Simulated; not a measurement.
**Worked example: C3H6F2 + Se(CH3)(SiH2) → C3H5F2 + Se(CH3)(SiH3)**

Gas-phase species: C3H6F2 `CC(F)CF`, singlet; Se(CH3)(SiH2), doublet; C3H5F2 `C[C](F)CF`, doublet; Se(CH3)(SiH3), singlet. A radical takes H: the energy is the difference in strength between the C–H bond broken and the Si–H bond made.

Shapes, held fixed at every level: PBE0-D4/def2-TZVP. Flexible molecules stand in one conformer, not always the lowest. Programs: an electronic-structure code. The zero-point and thermal change to 298 K, harmonic and unscaled (PBE0-D4/def2-TZVP), is -10.3 kJ/mol.

At CCSD(T)/def2-TZVPP; 1 Eh = 2625.50 kJ/mol:

| species | energy (Eh) |
| --- | --- |
| C3H6F2 | -317.187558 |
| Se(CH3)(SiH2) | -2730.181564 |
| C3H5F2 | -316.521919 |
| Se(CH3)(SiH3) | -2730.828621 |

Task: Work out ΔH(298 K) of the reaction at this level.

Result: 
1. Products less reactants: (-316.521919) + (-2730.828621) − [(-317.187558) + (-2730.181564)] = 0.018582 Eh = +48.8 kJ/mol.
2. With the thermal change: +48.8 + (-10.3) = +38.5 kJ/mol.

Other levels give +28.0 (r2SCAN-D4/def2-TZVPP) to +44.3 kJ/mol (SPW92/def2-TZVPP). No measured value is set beside it here. Open shells run unrestricted. Relativity is left out for Se. Outer-core shells of Se are correlated, in sets that cover them unevenly.

Run times: 32 timed runs behind this (inputs of 8 to 11 atoms) needed 0.85 s to 9.5 min of wall time each (median 6.3 s), on 2 to 4 threads of Arm Neoverse V1 (where recorded). Some hosts were shared with other jobs. The program was a development build.
